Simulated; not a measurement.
`CC[O][AlH2]` + `O[Si](O)(O)O` → `O[Si](O)(O)[O][AlH2]` + `CCO`  (ligand exchange at the Al–O bond)

Gas-phase electronic energies from the program, PBE0-D4/def2-TZVP geometries. CCSD(T)/CBS is the MP2 limit (def2-TZVPP, def2-QZVPP) plus CCSD(T) − MP2 in def2-TZVPP, frozen cores. This one scheme is used for every species. DFT in def2-TZVPP. B3LYP here is the variant with VWN-RPA as its local correlation; programs differ in this. Each species was taken in one conformer, which may not be the lowest.

```json
{"level": "BLYP-D4", "ΔE (kcal/mol)": "-4.5", "difference from CCSD(T)/CBS": "1.1"}
{"level": "B3LYP-D4", "ΔE (kcal/mol)": "-5.1", "difference from CCSD(T)/CBS": "0.5"}
{"level": "r2SCAN0-D4", "ΔE (kcal/mol)": "-5.4", "difference from CCSD(T)/CBS": "0.2"}
{"level": "BHLYP-D4", "ΔE (kcal/mol)": "-6.1", "difference from CCSD(T)/CBS": "-0.5"}
{"level": "ωB97X-V", "ΔE (kcal/mol)": "-5.2", "difference from CCSD(T)/CBS": "0.4"}
{"level": "ωB97M-V", "ΔE (kcal/mol)": "-5.1", "difference from CCSD(T)/CBS": "0.5"}
{"level": "B2PLYP", "ΔE (kcal/mol)": "-5.0", "difference from CCSD(T)/CBS": "0.6"}
{"level": "PBE", "ΔE (kcal/mol)": "-4.1", "difference from CCSD(T)/CBS": "1.5"}
{"level": "BLYP", "ΔE (kcal/mol)": "-4.4", "difference from CCSD(T)/CBS": "1.2"}
{"level": "PBE0", "ΔE (kcal/mol)": "-4.9", "difference from CCSD(T)/CBS": "0.7"}
{"level": "r2SCANh", "ΔE (kcal/mol)": "-5.0", "difference from CCSD(T)/CBS": "0.6"}
{"level": "BHLYP", "ΔE (kcal/mol)": "-5.7", "difference from CCSD(T)/CBS": "-0.1"}
{"level": "HF/def2-SVP", "ΔE (kcal/mol)": "-7.4", "difference from CCSD(T)/CBS": "-1.8"}
{"level": "MP2/def2-TZVPP", "ΔE (kcal/mol)": "-5.1", "difference from CCSD(T)/CBS": "0.5"}
{"level": "CCSD/def2-TZVPP", "ΔE (kcal/mol)": "-5.7", "difference from CCSD(T)/CBS": "-0.1"}
{"level": "HF/def2-QZVPP", "ΔE (kcal/mol)": "-7.1", "difference from CCSD(T)/CBS": "-1.5"}
{"level": "CCSD(T)/CBS", "ΔE (kcal/mol)": "-5.6", "difference from CCSD(T)/CBS": "0"}
```

**Question.** What do rigid-rotor, harmonic-oscillator terms from PBE0-D4/def2-TZVP frequencies (298.15 K, 1 bar) make of the CCSD(T)/CBS value? (Best estimate.)

**Answer.** Computed: ΔZPE = +0.2 kcal/mol, ΔH = -5.1 kcal/mol, ΔS = 19 J/(mol·K), ΔG = -6.5 kcal/mol. Modes under 50 cm⁻¹ make the entropy rough.

Largest T1 diagnostic among the species: 0.012.

In def2-TZVPP, CCSD(T) changes the Hartree–Fock value by +1.4 kcal/mol (the triples alone add +0.3 kcal/mol) and MP2 changes it by +1.7 kcal/mol. From PBE to PBE0 (25 % exact exchange), in def2-TZVPP and without D4, ΔE moves by −0.8 kcal/mol. Leaving LDA and LC-ωPBE aside and taking each functional with its dispersion term where it has one, the values, not all of them listed here, spread over 1.8 kcal/mol, from BHLYP-D4 to revPBE-D4. LDA lies +0.9 kcal/mol from PBE without D4.

CCSD(T)/CBS has its own doubt, a few kJ/mol and more with outer-core shells, so smaller differences from it don't rank the levels.

Wall times of runs on species here (9 to 11 atoms): revPBE-D4/def2-TZVPP single point (4 runs), 1.8 to 3.7 s each; PBE0-D4/def2-TZVPP single point (4 runs), 2.2 to 7 s each; r2SCAN0-D4/def2-TZVPP single point (4 runs), 3.4 to 11 s each; wB97X-V/def2-TZVPP single point (4 runs), 5.5 to 18 s each; MP2/def2-QZVPP single point (3 runs), 15 to 64 s each; PBE0-D4/def2-TZVP vibrational analysis (4 runs), 63 s to 6 min each. They ran on 2 to 4 threads of AMD EPYC (where recorded). Some hosts were shared, so the times are rough. The program was a development build.
